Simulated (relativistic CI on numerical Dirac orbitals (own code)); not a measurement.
# What each ingredient does to the levels of Rg69+

Base calculation: Dirac-Coulomb-Breit CI, KLI orbitals optimised for each configuration, QED by a radiative potential, unscaled Slater integrals.

Configuration list (outside the closed core [Ar] 3d10): 4s²4p⁶4d⁶, 4s²4p⁶4d⁵4f, 4s²4p⁵4d⁷, 4s²4p⁵4d⁶4f, 4s4p⁶4d⁷, 4s4p⁶4d⁶4f, 4s²4p⁶4d⁵5s, 4s²4p⁶4d⁴4f5s, 4s²4p⁶4d⁵5d, 4s²4p⁶4d⁵6s, 4s4p⁶4d⁶5s, 4p⁶4d⁸, 4p⁵4d⁹, 4p⁵4d⁸4f, 4s²4p⁶4d⁴5s², 4s²4p⁶4d³4f5s², 4s²4p⁵4d⁴4f5s², 4s4p⁶4d⁴4f5s². Double excitations out of closed p, d and f shells are left out; levels of such configurations are missing from the list, as are those of other unlisted configurations, and high levels can miss mixing partners.

Variants: (1) valence Slater integrals scaled by 0.9; (2) Breit term removed; (3) only the first 3 configurations. Shifts of the energy above 4s²4p⁶4d⁶ ³F4, in eV, for the lowest level and the first level of each name with at least 55 % of one term (blank where a level changes its place among those of its configuration and J or its character, or is not in the variant):

```csv
Level,Base,Δ(1),Δ(2),Δ(3)
4s²4p⁶4d⁶ ³F4,0.000,0.000,0.000,0.000
4s²4p⁶4d⁶ ³P0,22.119,-2.133,-0.748,-1.176
4s²4p⁶4d⁶ ³G5,148.827,-0.089,+2.671,+0.229
4s²4p⁶4d⁶ ³H6,148.835,-0.108,+3.051,+0.443
4s²4p⁶4d⁶ ³P1,166.638,-1.785,+1.600,-0.544
4s²4p⁶4d⁶ ³F3,167.381,-1.925,+1.982,-0.438
4s²4p⁶4d⁶ ⁵D2,289.994,+0.726,+3.955,-0.489
4s²4p⁶4d⁶ ⁵D0,291.990,+0.477,+3.763,-0.897
4s²4p⁶4d⁶ ³H5,297.102,-0.065,+4.852,-0.083
4s²4p⁶4d⁶ ¹I6,299.416,-0.336,+5.312,+0.109
4s²4p⁶4d⁶ ¹S0,344.640,-4.868,+3.531,-1.605
4s²4p⁵4d⁷ ³P°0,471.219,+1.795,+2.874,-5.087
```

At this charge energies of transitions that change n are usually good to better than 1 %, and those within a shell (Δn = 0) to a few per cent.

Ionisation energy from the two ground configurations alone: base 5098.11 eV; Breit term removed 5101.8 eV.

LS names give the leading component of a level, which can be under half, so a name can repeat, a term be missing and a line seem to break the LS rules.

Time and hardware: 4 timed runs behind this needed 1.2 to 17 s of wall time each, on one thread of Intel Xeon Platinum 8259CL (Skylake/Cascade Lake). The hosts were shared with other jobs, which can slow a run.
